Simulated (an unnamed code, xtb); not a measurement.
# Two isomers of C4H6B2Cl2

Structure X is `BCC(=C=C)B(Cl)Cl`, a singlet and structure Y is `B/C=C(\C=C)B(Cl)Cl`, a singlet. Both are isolated molecules in the gas phase, relaxed with B3LYP/def2-SVP; the shapes shown needn't be the lowest conformers.

X (Å):

```xyz
14

C    -0.9976   -0.3983    0.5212
C     0.2009   -1.3664    0.5471
C     1.0022   -1.4685   -0.5104
C     1.8153   -1.5516   -1.5268
B    -1.8876   -1.4150   -0.2664
B     0.4805   -2.3031    1.7629
Cl   -0.5201   -2.2075    3.2121
Cl    1.8069   -3.4642    1.7591
H    -1.9359   -1.3725   -1.4719
H    -2.4438   -2.3150    0.3140
H    -0.7453    0.5262   -0.0145
H    -1.3155   -0.1796    1.5481
H     1.6251   -2.2448   -2.3538
H     2.7200   -0.9346   -1.5785
```

Y (Å):

```xyz
14

C    -0.9933   -0.5037    0.6001
C    -0.2370   -1.6366    0.3911
C     0.8213   -1.7017   -0.6203
C     1.5353   -2.7972   -0.9368
B    -0.8369    0.8725   -0.0810
B    -0.5363   -2.8549    1.3386
Cl   -2.1571   -3.5290    1.4496
Cl    0.7162   -3.5327    2.3747
H    -1.5962    1.7654    0.2082
H     0.0234    1.1010   -0.8949
H    -1.7881   -0.6000    1.3512
H     1.0059   -0.7794   -1.1776
H     1.4053   -3.7555   -0.4270
H     2.2893   -2.7636   -1.7274
```

Quicker runs give these differences E(Y) − E(X): GFN2-xTB −20.0 kJ/mol; HF/STO-3G −29.4 kJ/mol (at GFN2-xTB geometries); r2SCAN-D4/def2-SVP −22.3 kJ/mol (at GFN2-xTB geometries).

Problem. Estimate E(Y) − E(X) at the level CCSD(T)/def2-SVP + ΔMP2/def2-TZVPP.

Solution. Calculated at CCSD(T)/def2-SVP + ΔMP2/def2-TZVPP: E(Y) − E(X) = −38.8 kJ/mol, so structure Y lies lower.

Level by level:

| level | geometry | E(Y) − E(X) (kJ/mol) | departure from the last row (kJ/mol) | job, with rough time for the two |
| --- | --- | --- | --- | --- |
| GFN2-xTB | GFN2-xTB | −20.0 | +18.8 | optimisation |
| HF/STO-3G | GFN2-xTB | −29.4 | +9.4 | single point, 0.46 s |
| r2SCAN-D4/def2-SVP | GFN2-xTB | −22.3 | +16.5 | single point, 4.2 s |
| B3LYP/def2-SVP | B3LYP/def2-SVP | −40.1 | −1.3 | optimisation, 97 s |
| HF/def2-SVP | B3LYP/def2-SVP | −48.6 | −9.8 | part of the CCSD(T) run |
| MP2/def2-SVP | B3LYP/def2-SVP | −35.2 | +3.6 | part of the CCSD(T) run |
| CCSD(T)/def2-SVP | B3LYP/def2-SVP | −40.8 | −2.0 | single point |
| CCSD(T)/def2-SVP + ΔMP2/def2-TZVPP | B3LYP/def2-SVP | −38.8 |  | single point, 92 s |

As drawn, both hold the same kinds of bond in the same numbers.

None of the levels shown reverses the order. The largest departure from CCSD(T)/def2-SVP + ΔMP2/def2-TZVPP is that of GFN2-xTB, 18.8 kJ/mol. The last row adds to CCSD(T) the change of the MP2 difference between the two basis sets, here +2.0 kJ/mol.

With thermal terms from frequencies at re-optimised GFN2-xTB minima (ideal gas, soft modes damped towards free rotors, one conformer each, 298.15 K, 1 atm): on the last row, ΔE + ΔZPE = −38.2, ΔH = −38.8, ΔG = −36.8 kJ/mol.

The correlated steps freeze 16 core orbitals. Run with the unnamed code, xtb 6.7.1; the last row on 4 threads of Arm Neoverse V1 on a shared host.

Wall-clock times with 14 atoms in the input: unnamed code (10 runs), 0.22 to 57 s each. They ran on 4 threads of Arm Neoverse V1. The times give a sense of scale. The machines were shared, and the unnamed code was a development build.
